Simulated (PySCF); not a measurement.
Job file and geometry (Å, from GFN2-xTB) of an NMR shielding run on `C[CH2][Ge@@H]([CH3])[CH2]OC`, C$_{5}$H$_{14}$GeO, PySCF 2.14.0, density-fitted response routines, GIAO PBE0/pcSseg-1 NMR shielding, non-relativistic, gas phase; density fitting, a coarse starting grid and PySCF grid level 2 are the driver's defaults:

```
$ OMP_NUM_THREADS=1 python probes_run.py task.json out

{"job": {"kind": "nmr", "xc": "PBE0", "basis": "pcSseg-1"}, "charge": 0, "multiplicity": 1}
C     -2.338002     1.773459     0.475055
C     -2.251066     0.323792     0.017248
Ge    -0.547383    -0.573943     0.555951
C     -0.416244    -2.409036    -0.159538
C      1.027361     0.466068    -0.087508
O      2.126026    -0.392561     0.132826
C      3.352790     0.178871    -0.235881
H     -2.253542     1.836503     1.558273
H     -1.533112     2.361710     0.037632
H     -3.286935     2.218617     0.179003
H     -3.093023    -0.237423     0.422133
H     -2.336421     0.277238    -1.069971
H     -0.461575    -0.615601     2.068404
H      0.571970    -2.806996     0.048045
H     -0.566309    -2.409083    -1.236245
H     -1.156800    -3.064734     0.289565
H      1.162270     1.408185     0.460109
H      0.946457     0.719076    -1.154257
H      4.124141    -0.563127    -0.036755
H      3.557999     1.086061     0.347181
H      3.362478     0.439868    -1.302336
```

Task: What does the program print?

Result: 
```
coarse grid: 73104 points
cycle   1  E = -2350.2010474559  dE = -2.888e-01  |g| = 1.046e+00  |ddm| = 3.902e+00
cycle   2  E = -2350.1119622134  dE =  8.909e-02  |g| = 1.218e+00  |ddm| = 1.434e+00
cycle   3  E = -2350.3236937121  dE = -2.117e-01  |g| = 1.639e-01  |ddm| = 9.495e-01
cycle   4  E = -2350.3276584590  dE = -3.965e-03  |g| = 6.568e-02  |ddm| = 1.257e-01
cycle   5  E = -2350.3282921707  dE = -6.337e-04  |g| = 7.900e-03  |ddm| = 4.503e-02
cycle   6  E = -2350.3283052482  dE = -1.308e-05  |g| = 1.962e-03  |ddm| = 9.562e-03
cycle   7  E = -2350.3283061694  dE = -9.212e-07  |g| = 6.963e-04  |ddm| = 2.423e-03
final grid: 155496 points
cycle   8  E = -2350.3283374132  dE =  6.886e-09  |g| = 8.988e-04  |ddm| = 2.421e-03
cycle   9  E = -2350.3283372541  dE =  1.592e-07  |g| = 1.192e-03  |ddm| = 1.736e-03
cycle  10  E = -2350.3283376195  dE = -3.654e-07  |g| = 5.650e-05  |ddm| = 1.009e-03
cycle  11  E = -2350.3283376201  dE = -6.739e-10  |g| = 1.138e-05  |ddm| = 4.803e-05
converged SCF energy = -2350.3283376201

GIAO shielding tensors (ppm)
atom      isotropic    diamagn.    paramagn.     s11        s22        s33       span
  0 C      174.195     246.939     -72.744    166.012    168.934    187.638     21.627
  1 C      175.136     251.839     -76.703    167.779    172.470    185.158     17.379
  2 Ge    1391.711    2756.623   -1364.911   1318.329   1408.830   1447.974    129.645
  3 C      192.897     251.568     -58.671    189.732    192.591    196.368      6.636
  4 C      120.388     253.527    -133.139     80.937     98.947    181.280    100.343
  5 O      332.245     399.254     -67.009    318.621    331.029    347.085     28.464
  6 C      121.515     242.909    -121.394     89.624     90.586    184.336     94.712
  7 H       30.626      30.071       0.556     25.870     29.186     36.824     10.954
  8 H       30.913      31.487      -0.574     25.238     31.005     36.495     11.256
  9 H       30.274      27.496       2.778     24.821     27.267     38.734     13.913
 10 H       30.825      31.209      -0.384     25.033     29.739     37.704     12.670
 11 H       30.858      32.802      -1.943     25.747     30.016     36.813     11.066
 12 H       27.502      31.319      -3.816     21.906     22.186     38.414     16.508
 13 H       31.093      31.143      -0.050     24.746     29.519     39.016     14.270
 14 H       31.695      31.640       0.055     26.841     28.744     39.500     12.659
 15 H       31.630      29.791       1.840     26.260     28.392     40.240     13.980
 16 H       28.192      34.151      -5.959     23.591     29.129     31.856      8.265
 17 H       28.474      34.550      -6.076     24.093     29.088     32.242      8.149
 18 H       27.805      27.969      -0.164     23.510     24.982     34.924     11.414
 19 H       28.450      28.608      -0.158     24.571     25.982     34.796     10.225
 20 H       28.515      28.955      -0.440     24.611     26.157     34.778     10.166
```

Relativistic effects, spin–orbit coupling among them, are left out; they matter for Ge and for the light atoms bonded to it.

Size and cost of the density-fitted run: 213 basis functions, 77 s wall time on 1 thread of an Arm Neoverse N1, shared host; peak memory 0.88 GiB.
